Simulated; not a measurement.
Results of a calculation; reference values are marked as such.
Ionisation ladder of tellurium, from Te XXIII to Te XLIV. Each ion is in the ground configuration listed by NIST, and IE = E(next ion) - E(this ion). Code: a radial shooting solver on a logarithmic mesh with Libxc functionals. Model: Dirac Kohn-Sham, PBE, spin-unpolarised, spherical densities, point nucleus; open shells are shared between the two j in proportion to 2j + 1.

Te XXIII: configuration [Ar] 3d10 4s2; E (hartree) -6582.01657; IE, Delta-SCF (eV) 715.45; -e(HOMO) (eV) 698.71; HOMO 4s1/2; <r> HOMO (bohr) 0.670; IE, NIST (eV) 709; kind theory; error (eV) +6.5
Te XXIV: configuration [Ar] 3d10 4s1; E (hartree) -6555.72410; IE, Delta-SCF (eV) 749.33; -e(HOMO) (eV) 732.29; HOMO 4s1/2; <r> HOMO (bohr) 0.664; IE, NIST (eV) 746.1; kind semi-emp.; error (eV) +3.2
Te XXV: configuration [Ar] 3d10; E (hartree) -6528.18674; IE, Delta-SCF (eV) 1309.6; -e(HOMO) (eV) 1267.0; HOMO 3d5/2; <r> HOMO (bohr) 0.289; IE, NIST (eV) 1304; kind theory; error (eV) +5.6
Te XXVI: configuration [Ar] 3d9; E (hartree) -6480.06118; IE, Delta-SCF (eV) 1386.7; -e(HOMO) (eV) 1343.1; HOMO 3d5/2; <r> HOMO (bohr) 0.285; IE, NIST (eV) 1377; kind theory; error (eV) +9.7
Te XXVII: configuration [Ar] 3d8; E (hartree) -6429.10206; IE, Delta-SCF (eV) 1465.3; -e(HOMO) (eV) 1420.9; HOMO 3d5/2; <r> HOMO (bohr) 0.281; IE, NIST (eV) 1455; kind theory; error (eV) +10.3
Te XXVIII: configuration [Ar] 3d7; E (hartree) -6375.25202; IE, Delta-SCF (eV) 1545.5; -e(HOMO) (eV) 1500.2; HOMO 3d5/2; <r> HOMO (bohr) 0.278; IE, NIST (eV) 1538; kind theory; error (eV) +7.5
Te XXIX: configuration [Ar] 3d6; E (hartree) -6318.45451; IE, Delta-SCF (eV) 1627.3; -e(HOMO) (eV) 1581.0; HOMO 3d5/2; <r> HOMO (bohr) 0.274; IE, NIST (eV) 1618; kind theory; error (eV) +9.3
Te XXX: configuration [Ar] 3d5; E (hartree) -6258.65376; IE, Delta-SCF (eV) 1710.5; -e(HOMO) (eV) 1663.3; HOMO 3d5/2; <r> HOMO (bohr) 0.271; IE, NIST (eV) 1707; kind theory; error (eV) +3.5
Te XXXI: configuration [Ar] 3d4; E (hartree) -6195.79490; IE, Delta-SCF (eV) 1795.2; -e(HOMO) (eV) 1747.1; HOMO 3d5/2; <r> HOMO (bohr) 0.267; IE, NIST (eV) 1803; kind theory; error (eV) -7.8
Te XXXII: configuration [Ar] 3d3; E (hartree) -6129.82403; IE, Delta-SCF (eV) 1881.3; -e(HOMO) (eV) 1832.3; HOMO 3d5/2; <r> HOMO (bohr) 0.264; IE, NIST (eV) 1889; kind theory; error (eV) -7.7
Te XXXIII: configuration [Ar] 3d2; E (hartree) -6060.68834; IE, Delta-SCF (eV) 1968.8; -e(HOMO) (eV) 1919.0; HOMO 3d5/2; <r> HOMO (bohr) 0.261; IE, NIST (eV) 1979; kind theory; error (eV) -10.2
Te XXXIV: configuration [Ar] 3d1; E (hartree) -5988.33628; IE, Delta-SCF (eV) 2057.7; -e(HOMO) (eV) 2007.0; HOMO 3d5/2; <r> HOMO (bohr) 0.258; IE, NIST (eV) 2066; kind theory; error (eV) -8.3
Te XXXV: configuration [Ar]; E (hartree) -5912.71777; IE, Delta-SCF (eV) 2335.8; -e(HOMO) (eV) 2273.8; HOMO 3p3/2; <r> HOMO (bohr) 0.289; IE, NIST (eV) 2309; kind theory; error (eV) +26.8
Te XXXVI: configuration [Ne] 3s2 3p5; E (hartree) -5826.87718; IE, Delta-SCF (eV) 2416.5; -e(HOMO) (eV) 2353.7; HOMO 3p3/2; <r> HOMO (bohr) 0.287; IE, NIST (eV) 2386; kind theory; error (eV) +30.5
Te XXXVII: configuration [Ne] 3s2 3p4; E (hartree) -5738.07348; IE, Delta-SCF (eV) 2497.7; -e(HOMO) (eV) 2434.2; HOMO 3p3/2; <r> HOMO (bohr) 0.285; IE, NIST (eV) 2472; kind theory; error (eV) +25.7
Te XXXVIII: configuration [Ne] 3s2 3p3; E (hartree) -5646.28528; IE, Delta-SCF (eV) 2579.4; -e(HOMO) (eV) 2515.3; HOMO 3p3/2; <r> HOMO (bohr) 0.283; IE, NIST (eV) 2552; kind theory; error (eV) +27.4
Te XXXIX: configuration [Ne] 3s2 3p2; E (hartree) -5551.49470; IE, Delta-SCF (eV) 2661.4; -e(HOMO) (eV) 2596.8; HOMO 3p3/2; <r> HOMO (bohr) 0.281; IE, NIST (eV) 2700; kind theory; error (eV) -38.6
Te XL: configuration [Ne] 3s2 3p1; E (hartree) -5453.68890; IE, Delta-SCF (eV) 2743.6; -e(HOMO) (eV) 2678.5; HOMO 3p3/2; <r> HOMO (bohr) 0.279; IE, NIST (eV) 2788; kind theory; error (eV) -44.4
Te XLI: configuration [Ne] 3s2; E (hartree) -5352.86215; IE, Delta-SCF (eV) 2966.8; -e(HOMO) (eV) 2927.6; HOMO 3s1/2; <r> HOMO (bohr) 0.283; IE, NIST (eV) 2954; kind theory; error (eV) +12.8
Te XLII: configuration [Ne] 3s1; E (hartree) -5243.83256; IE, Delta-SCF (eV) 3045.5; -e(HOMO) (eV) 3006.0; HOMO 3s1/2; <r> HOMO (bohr) 0.282; IE, NIST (eV) 3041.0; kind semi-emp.; error (eV) +4.5
Te XLIII: configuration [Ne]; E (hartree) -5131.91204; IE, Delta-SCF (eV) 7132.0; -e(HOMO) (eV) 6922.8; HOMO 2p3/2; <r> HOMO (bohr) 0.104; IE, NIST (eV) 7022; kind theory; error (eV) +110.0
Te XLIV: configuration [He] 2s2 2p5; E (hartree) -4869.81598; IE, Delta-SCF (eV) 7360.7; -e(HOMO) (eV) 7148.5; HOMO 2p3/2; <r> HOMO (bohr) 0.103; IE, NIST (eV) 7243; kind theory; error (eV) +117.7

Reference values: NIST Atomic Spectra Database (exp. = measured, semi-emp. = semi-empirical, theory = theoretical value adopted there). The ionisation energy per charge of the ion left behind rises most, in proportion, at Te XLIII ([Ne]), from 72.512 to 165.86 eV. Spin polarisation and multiplet splitting are left out, so open shells lie too high by an amount that depends on their filling. Sharing an open shell by 2j + 1 raises it above the true ground level by a part of the spin-orbit splitting, which enters the differences from NIST.

Beside tabulated values, note that spin-unpolarised runs miss the spin-polarisation part of the exchange energy of open shells.

Timing: 23 timed runs behind this took 0.04 to 0.1 s of wall time each (median 0.08 s), on one thread (processor not recorded).
